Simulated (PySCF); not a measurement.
C3H6O2 (SMILES CC1OCO1), singlet, at a GFN2-xTB geometry. Base run: CCSD(T)/def2-SVP (PySCF).

Input for PySCF:
```python
from pyscf import gto, scf, cc

mol = gto.M(
    atom='''
C    -1.669133    0.576172    0.025410
C    -0.461834   -0.281514    0.338319
O     0.235937   -0.762860   -0.804025
C     1.363231   -0.067293   -0.323753
O     0.675425    0.439718    0.796572
H    -1.385486    1.376011   -0.653416
H    -2.051010    1.003843    0.947747
H    -2.432365   -0.039665   -0.441132
H    -0.724604   -1.101474    1.026531
H     1.715222    0.716185   -1.009052
H     2.193759   -0.733959   -0.050910
''',
    basis='def2-svp',
    charge=0,
    spin=0,
    verbose=4,
    max_memory=1800,
)

mf = scf.RHF(mol)
mf.kernel()

mycc = cc.CCSD(mf, frozen=5)
mycc.kernel()
et = mycc.ccsd_t()
print('E(CCSD(T)) = %.10f' % (mycc.e_tot + et))
```

Variants of this job, named by their change:

```
change         ΔE vs base (mEh)  MP2 correlation (Eh)  CC correlation without the perturbative part (Eh)  basis functions  core-seconds (rough)
-------------  ----------------  --------------------  -------------------------------------------------  ---------------  --------------------
base                      0.000              -0.77217                                           -0.81593              100                    60
method = mp2                  ?              -0.77217                                                  -              100                     4
method = ccsd            22.808              -0.77217                                           -0.81593              100                    30
method = cisd             153.0                     -                                                  -              100                    20
```

**Question.** Fill in the missing entries.

**Answer.** 
- method = mp2, ΔE vs base (mEh): 66.570
